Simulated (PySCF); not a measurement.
Calculation: PBE-D3(BJ)/def2-TZVP // TPSS-D3(BJ)/def2-SVP (PySCF 2.14.0). All species are isolated molecules in the gas phase. One relaxed conformer stands for a flexible species; it need not be the lowest. 

Reference species: [Zn(F)2] (neutral, multiplicity 1).

```json
{
 "LUMO": "-2.98 eV",
 "mean_distance_from_the_central_atom_to_its_bonded_neighbours": "1.736 Å"
}
```

Changed species: [Zn(F)(N(CH3)2)] (1 of 2 F replaced by N(CH3)2; the reference has 0 of 2 F replaced by N(CH3)2).

Question: What does the change do to the LUMO and mean distance from the central atom to its bonded neighbours?

Answer: the LUMO increases by 1.10 eV, to -1.88 eV; the mean distance from the central atom to its bonded neighbours rises by 0.044 Å, to 1.780 Å.
